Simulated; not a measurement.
Born–Oppenheimer molecular dynamics of BClFH2N (6 atoms, charge 0, multiplicity 1). It goes on from the last frame of an earlier run, with new velocities.

Method: RKS revPBE-D4/def2-SVP.

```
ensemble                      : NVE (velocity Verlet)
time step                     : 1 fs
steps asked                   : 250
starting velocities drawn for : 1000 K
masses                        : H 10 u
seed                          : 579120
```

First frame:

```xyz
6
Properties=species:S:1:pos:R:3
B -0.006 0.022 0.041
N -0.049 -0.029 1.450
H -0.899 0.010 1.938
H 0.806 0.207 1.985
F 1.163 0.126 -0.619
Cl -1.553 -0.121 -0.823
```

Task: What does the run give?

Result: All steps were run.

```yaml
steps_done: 250
time_covered: 250 fs
mean_temperature_over_the_second_half: 528 K
spread_of_the_potential_energy_over_the_second_half: 13.8 meV per atom
mean_potential_energy_of_the_second_half_above_the_start: 41.0 meV per atom
```

The conserved energy stayed within 0.66 meV per atom of its start (net change 0.37 meV per atom), so the integration is sound. Over the second half the temperature averaged 0.53 of the 1000 K drawn at the start: a run that starts near a minimum puts about half its kinetic energy into the potential. A run of 0.25 ps of so small a system gives no equilibrium averages.

Task: What happens to the structure?

Result: The same pairs are bonded in the first frame and the last. Pairs count as bonded within 1.25 times the sum of covalent radii (0.12 Å more for H–H). Another seed would give other details.

Task: How do temperature and energy run in time?

Result: 
| time (fs) | T (K) | potential energy less start (eV) | conserved less start (meV/atom) |
| --- | --- | --- | --- |
| 0 | 1000 | 0.000 | 0.00 |
| 20 | 534 | 0.244 | 0.57 |
| 40 | 304 | 0.362 | 0.41 |
| 60 | 446 | 0.289 | 0.38 |
| 80 | 690 | 0.161 | 0.09 |
| 100 | 744 | 0.134 | 0.26 |
| 120 | 674 | 0.169 | 0.08 |
| 140 | 445 | 0.289 | 0.37 |
| 160 | 408 | 0.309 | 0.52 |
| 180 | 538 | 0.242 | 0.59 |
| 200 | 723 | 0.144 | 0.20 |
| 220 | 486 | 0.267 | 0.28 |
| 240 | 406 | 0.310 | 0.43 |

Run time: 5.8 min on 1 thread of AMD EPYC 7R43 64-Core Processor (Zen 3), on a shared host, peak memory 0.13 GiB.
